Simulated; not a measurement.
**Abstraction of F: BOF + B(CH3)2 → BO + B(CH3)2F**

Species: BOF (fluoro(oxo)borane) `O=BF`, singlet; B(CH3)2, doublet; BO, doublet; B(CH3)2F, singlet. A radical takes F: the energy is the difference in strength between two B–F bonds in different surroundings.

Shapes, held fixed at every level: PBE0-D4/def2-TZVP. Programs: an electronic-structure code. The zero-point and thermal change to 298 K, harmonic and unscaled (PBE0-D4/def2-TZVP), is +2.3 kJ/mol.

(1) Estimate ΔH(298 K) of this reaction.

Answers

(1) The highest level, CCSD(T)/CBS estimate, gives ΔH(298 K) = -43.6 kJ/mol; the levels span -49.5 to -28.1. The column of differences is taken from that level and isn't an error. No measured value is set beside it here. Open shells run unrestricted. The CBS estimate extrapolates MP2 from def2-TZVPP and def2-QZVPP and adds CCSD(T) − MP2 in the triple-zeta set, cores frozen. Core time is wall time times threads, on shared x86 and Arm servers, and rough.

| level | kind | ΔH(298 K) (kJ/mol) | less CCSD(T)/CBS estimate | core time (sum over the molecules) |
| --- | --- | --- | --- | --- |
| MP2/def2-SVP | perturbation theory | -48.0 | -4.4 | – |
| HF/def2-SVP | Hartree–Fock | -49.5 | -5.9 | – |
| SPW92/def2-TZVPP | LDA | -29.2 | +14.4 | 8.3 s |
| PBE-D4/def2-TZVPP | GGA | -28.1 | +15.5 | 16 s |
| r2SCAN-D4/def2-TZVPP | meta-GGA | -35.1 | +8.5 | 28 s |
| B3LYP-D4/def2-TZVPP | global hybrid | -29.5 | +14.1 | 20 s |
| r2SCAN0-D4/def2-TZVPP | global hybrid | -34.5 | +9.1 | 27 s |
| CCSD(T)/CBS estimate | coupled cluster or CI | -43.6 | 0.0 | 5.2 min |

Timing: 28 of the runs behind this (inputs of 2 to 10 atoms) took 0.5 s to 2 min of wall time each (median 1.8 s), on 2 to 4 threads of AMD EPYC 7R13 or Arm Neoverse V2 (where recorded). For example: CCSD(T)/def2-SVP single point (4 runs), 0.5 to 5.5 s each; PBE0-D4/def2-TZVP vibrational analysis (4 runs), 4.8 s to 2 min each. The times give a sense of scale, and aren't a controlled comparison. Some hosts were shared, and the program was a development build.
